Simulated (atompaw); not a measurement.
How hard is this W PAW (atompaw) potential?

* Element: tungsten
* Generator: atompaw 4.2.0.5
* Type: PAW
* Functional: PBE
* Relativity: scalar-relativistic
* Frozen core: [Xe] 4f14
* Valence charge: 6
* Reference configuration: 5d4 6s2 6p0
* Partial waves: 6s (bound); 6s channel at 0.15 Ry; 6p (bound, empty); 6p channel at 1.8 Ry; 5d (bound); 5d channel at 2.15 Ry
* Local potential: troulliermartins scheme with l = 3 at 0 Ry, radius 2.45 bohr
* Core correction: smooth core density matched at 1.85 bohr
* Augmentation charge: sinc compensation charge, radius 2.35 bohr; PAW radius 3.00 bohr; waves and projectors: bloechl

The pseudo-atom Hamiltonian at the reference potential is diagonalised in spherical Bessel functions j_l(qr) that vanish at 20 bohr, with q² up to the cutoff. All-electron valence levels (Ry): 6s -0.4199, 6p -0.1000, 5d -0.3293.

Q: How do the lowest levels (Ry) of each channel move with the cutoff, and are there ghosts?

A:

```
cutoff (Ry)     s #1     s #2    s #3     p #1     p #2     d #1    f #1    f #2  Σ f·Δε (mRy)
          8  -0.4161   0.0021  0.1039  -0.0999   0.0495  -0.0460  0.1093  0.2281        1140.6
         10  -0.4173   0.0018  0.1035  -0.0999   0.0495  -0.1078  0.1093  0.2281         891.1
         15  -0.4194  -0.0058  0.0554  -0.1000  -0.0228  -0.2350  0.1093  0.2281         378.4
         18  -0.7612  -0.4185  0.0022  -0.5346  -0.0999  -0.2944  0.1093  0.2281         142.3
         25  -0.9964  -0.4197  0.0018  -1.1269  -0.1000  -0.3242  0.1093  0.2281          20.7
         30  -1.0019  -0.4199  0.0018  -1.1879  -0.1000  -0.3287  0.1093  0.2281           2.5
         40  -1.0666  -0.4199  0.0018  -1.1961  -0.1000  -0.3292  0.1093  0.2281           0.2
         45  -1.0800  -0.4199  0.0018  -1.1967  -0.1000  -0.3293  0.1093  0.2281           0.1
        400  -1.0909  -0.4199  0.0018  -1.1984  -0.1000  -0.3293  0.1093  0.2281           0.0
```

Result: ghost states, extra bound levels that the all-electron valence spectrum of the same l lacks: p at -16.3 eV, s at -14.8 eV (a true bound ghost makes a file unfit for plane-wave use); 10 mRy is reached at 30 Ry and 1 mRy at 35 Ry.

Cost: the atompaw run behind this needed 42 s (wall time) on one thread (processor not recorded).
